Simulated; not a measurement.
The gradient vanishes at this geometry of TiF2(OH)2.

```xyz
7

Ti    -0.3758    -0.2825     0.0720
O      1.2378    -0.0979     0.8398
H      2.0832    -0.5685     0.7851
O     -0.7123     1.1374    -0.9873
H     -0.2056     1.9509    -1.1357
F     -1.6233    -0.3775     1.3381
F     -0.4040    -1.7621    -0.9117
```
Charge 0, spin multiplicity 1.

Question: A frequency calculation with PBE-D3(BJ)/def2-TZVP, restricted as run follows. What does it show?

Answer: Minimum. Modes (cm⁻¹): 126, 141, 181, 198, 214, 224 (the lowest ones). The finite-difference Hessian keeps the D3 coordination weights fixed.
